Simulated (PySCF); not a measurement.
These are PySCF 2.14.0 with B3LYP-D3(BJ)/def2-TZVP // PBE0-D4/def2-SVP values and carry that method's errors. All species are isolated molecules in the gas phase. One relaxed conformer stands for a flexible species; it need not be the lowest. B3LYP has the VWN-RPA correlation part, as in Gaussian. Delta-SCF ions had no search for a lower state. 

Reference species (SMILES): `C[CH2][Sn]([O]C)([O]C)[O]C` (neutral, multiplicity 1).

- vertical ionisation energy (Delta-SCF) = 9.00 eV
- HOMO–LUMO gap = 6.14 eV
- HOMO = -7.22 eV

Changed species: `C[CH2][Sn]([CH2]C)([CH2]C)[CH2]C` (4 of 4 OCH3 replaced by C2H5; the reference has 1 of 4 OCH3 replaced by C2H5).

**Question.** Predict the effect on the vertical ionisation energy (Delta-SCF), HOMO–LUMO gap and HOMO.

**Answer.** the vertical ionisation energy (Delta-SCF) falls by 0.50 eV, to 8.50 eV; the HOMO–LUMO gap goes up by 0.99 eV, to 7.13 eV; the HOMO increases by 0.40 eV, to -6.82 eV.
